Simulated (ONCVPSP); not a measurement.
## Ac (Z = 89): ONCV pseudisation with PBE, scalar-relativistic reference atom.

ONCVPSP 4.0.1 input, shortened (lines: element, Z, core and valence counts, functional; n l f; lmax; l rc ep ncon nbas qcut; lloc lpopt rc5 dvloc0; l nproj debl; icmod fcfact rcfact), PBE, scalar-relativistic:

```
  Ac 89.00   13    4        4      upf
    1    0    2.00
    2    0    2.00
    2    1    6.00
    3    0    2.00
    3    1    6.00
    3    2   10.00
    4    0    2.00
    4    1    6.00
    4    2   10.00
    4    3   14.00
    5    0    2.00
    5    1    6.00
    5    2   10.00
    6    0    2.00
    6    1    6.00
    6    2    1.00
    7    0    2.00
    3
    0    2.95    0.00    4    8    3.80
    1    2.50    0.00    4    7    4.50
    2    4.00    0.00    3    8    3.60
    3    3.60    0.11    4    7    2.80
    4    5    1.65    0.00
    0    2    2.80
    1    1    3.80
    2    2    1.00
    3    2    2.10
    0    0.00    0.00
```

In the f channel the program set the typed energies aside and used 0.001, 2.101 Ha.

(1) Estimate the cutoffs (Ha) at which the residual kinetic energy of the hardest occupied pseudo-wave falls to 1 and 0.1 mHa per electron.

(2) What does a ghost test show?

(3) Which valence shell sets the plane-wave cutoff?

Answers

(1) 7.8 Ha and 9.8 Ha. The cutoffs count occupied waves only; projector 2 of the f channel, the hardest unoccupied one, needs 25 Ha at the loose tolerance.

(2) Ghosts flagged at negative energy: s at -6.0 eV; GHOST(+) flagged for f at 47.4 eV, f at 260.4 eV. A true bound ghost makes a file unfit for plane-wave use.

(3) 6p: 8 Ha for 1 mHa per electron, against 5 Ha for 7s.

Its largest configuration-test error is -263 meV (6s1 6p6 6d1 7s2). 1 of 4 tests not solved or not reliable.

Run time: the ONCVPSP run behind this took 6.2 s of wall time on one thread (processor not recorded).
